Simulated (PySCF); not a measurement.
C7H14Ge.
SMILES with atom numbers: `[CH2:1]1[CH2:2][CH:3]([CH:4]2[CH2:5][GeH2:6][CH2:7]2)[CH2:8]1` (hydrogens: H9, H10 on C1; H11, H12 on C2; H13 on C3; H14 on C4; H15, H16 on C5; H17, H18 on Ge6; H19, H20 on C7; H21, H22 on C8)

Torsions of this conformer, `[CH2:1]1[CH2:2][CH:3]([CH:4]2[CH2:5][GeH2:6][CH2:7]2)[CH2:8]1`: C2–C3–C4–C5 69°.

The closed-shell ground state was solved at several levels (PySCF, density fitting, gas phase). One conformer (not necessarily the lowest) at the PBE0-D3(BJ)/def2-SVP geometry, without solvent, vibrations or thermal averaging. Relativistic effects, spin–orbit coupling among them, are left out although an element past zinc is present.

| level | basis functions | total energy (Eh) | HOMO (eV) | LUMO (eV) | gap (eV) | dipole (D) |
| --- | --- | --- | --- | --- | --- | --- |
| PBE0/pcSseg-1 | 230 | -2351.2687 | -7.52 | 0.70 | 8.22 | 0.35 |
| KT3/pcSseg-1 | 230 | -2364.3988 | -6.39 | -0.17 | 6.22 | 0.35 |

(1) What might PBE0/def2-SVPD (290 basis functions) give for the same quantities?

(2) Over all these levels, which gives the widest orbital gap and which the narrowest?

(3) How far do the dipole and the HOMO energy spread over the levels?

## Answers

(1) Total energy -2351.0874 Eh, HOMO -7.48 eV, LUMO 0.36 eV, gap 7.84 eV, dipole 0.44 D.

(2) PBE0/pcSseg-1 (global hybrid, 25 % exact exchange) has the widest, 8.22 eV, and KT3/pcSseg-1 (GGA) the narrowest, 6.22 eV. The two share the basis. From the narrowest to the widest the HOMO moves by -1.13 eV and the LUMO by +0.87 eV.

(3) The dipole runs from 0.35 to 0.44 D (mean 0.38 D) and the HOMO from -7.52 to -6.39 eV.

Wall time of the runs with 22 atoms in the input: PBE0/pcSseg-1 NMR shielding, 2.1 min; KT3/pcSseg-1 NMR shielding, 2.7 min; TDDFT PBE0/def2-SVPD, 19 min. They ran on one thread of Intel Xeon at 2.5 GHz. This isn't a like-for-like benchmark. The hosts were shared with other jobs.
